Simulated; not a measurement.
`C[Se]B(C)F` + H₂ → `C[SeH]` + `CBF` at 298.15 K and 1 bar (hydrogenolysis of the Se–B bond).

Computed with an electronic-structure code on PBE0-D4/def2-TZVP structures; ΔE is electronic, products minus reactants. CCSD(T)/CBS is the MP2 limit (def2-TZVPP, def2-QZVPP) plus CCSD(T) − MP2 in def2-TZVPP, frozen cores. This one scheme is used for every species. For Se outer-core shells are correlated without core-valence functions, which leaves a few kJ/mol of doubt a bond. Scalar relativity is left out up to krypton. Each species was taken in one conformer, which may not be the lowest.

| species | CCSD(T)/CBS energy (Eh) | H − E (kJ/mol) | S (J/(mol·K)) |
| --- | --- | --- | --- |
| `C[Se]B(C)F` | -2605.10413 | 236.2 | 369.8 |
| H₂ | -1.17544 | 35.1 | 130.4 |
| `C[SeH]` | -2441.15625 | 129.5 | 267.5 |
| `CBF` | -165.10297 | 148.1 | 274.8 |

H − E and S are ideal-gas, rigid-rotor, harmonic terms from PBE0-D4/def2-TZVP, for one conformer and one mirror image of each species. For small species the MP2-based limit differs from directly extrapolated CCSD(T) by up to some mEh (0.8 for H₂); such offsets cancel only in part. 1 Eh = 2625.50 kJ/mol, R = 8.31446 J/(mol·K).

Question: By hand: ΔE, ΔH, ΔS and ΔG.

Answer: ΔE = (-2441.15625) + (-165.10297) − (-2605.10413) − (-1.17544) = 0.02035 Eh = 53.4 kJ/mol. Δ(H − E) = 129.5 + 148.1 − 236.2 − 35.1 = 6.3, so ΔH = 59.7 kJ/mol. ΔS = 267.5 + 274.8 − 369.8 − 130.4 = 42.1 J/(mol·K). ΔG = 59.7 − 298.15 × (42.1)/1000 = 47.1 kJ/mol.

Question: By hand: the equilibrium constant, and the temperature at which ΔG would vanish if ΔH and ΔS stayed fixed.

Answer: log₁₀ K = −ΔG/(RT ln 10) = -8.3. ΔG = 0 at ΔH/ΔS = 1418 K.

ΔH outweighs TΔS. A doubt of 5 kJ/mol in ΔE shifts log₁₀ K by 0.9 here. Other conformers and mirror images would add mixing entropy, several J/(mol·K) or more a flexible species. Modes under 60 cm⁻¹, often nearly free rotors, make the harmonic entropy too high. These are equilibria of isolated gas molecules and say nothing of rates. Largest T1 diagnostic: 0.012 (customary marks: 0.02 for closed shells, 0.045 for open ones).

Wall-clock times of runs on species here (2 to 11 atoms): PBE0-D4/def2-TZVPP single point (4 runs), 0.05 to 6 s each; PBE0-D4/def2-TZVP relaxation (4 runs), 0.15 to 46 s each; CCSD(T)/def2-TZVPP single point (4 runs), 0.1 s to 8.1 min each; PBE0-D4/def2-TZVP vibrational analysis (4 runs), 0.15 s to 5.4 min each. They ran on 2 to 4 threads of AMD EPYC 7R13 (where recorded). Some hosts were shared, so the times are rough. The program was a development build.
